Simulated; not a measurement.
Input (RI-MP2/aug-cc-pVQZ): A basis named .json is the Basis Set Exchange file of that set.

Input:
```yaml
crystal:
  periodic: [false, false, false]
  atoms:
    - {symbol: F, position_ang: [1.00312475, -0.21259832, 1.66046507]}
    - {symbol: C, position_ang: [0.82365139, -0.30798279, 0.44756352]}
    - {symbol: C, position_ang: [-0.29770210, 0.08564303, -0.33800353]}
    - {symbol: F, position_ang: [-0.23531034, 1.15498915, -1.00873377]}
    - {symbol: F, position_ang: [-1.11844727, -0.79416432, -0.72477130]}
basis:
  gaussian:
    orbitals: aug-cc-pVQZ
    fitting: {mean_field: def2-universal-jkfit, correlation: aug-cc-pVQZ-RIFIT.json}
total_charge: 1
magnetization: {spin_polarized: false}
correlation: {method: mp2, electrons: outside_noble_gas}
```

End of the output:

```
integrals: 0.55 GiB planned
381 factors; integrals over basis functions are off by at most 1.4e0 eV
mean field: 1.22 GiB planned
mean field evaluation 1: about -10165.3897 eV, gradient 5.3e1 eV
mean field evaluation 2: about -10167.8730 eV, gradient 3.8e1 eV
mean field evaluation 4: about -10169.7696 eV, gradient 1.3e0 eV
mean field evaluation 8: about -10169.7793 eV, gradient 1.5e-6 eV
mean field -10169.77931692 eV, -373.7324965726 hartree, gradient 1.5e-6 eV, S^2 0.000000; 1 other end points of the search recorded, 0 dependent functions left out; unrestricted orbitals would lower it
mean field evaluation 16: about -10169.8828 eV, gradient 5.9e-1 eV
5 core orbitals not correlated
840 factors; their error is unknown
reference -10169.77931692 eV, -373.7324965726 hartree; 14, 14 occupied and 381, 381 virtual orbitals, 840 factors
second order -30.06571501 eV of doubles, -0.00000000 eV of singles
Total energy: -10199.84503192 eV, -374.8373912198 hartree
```
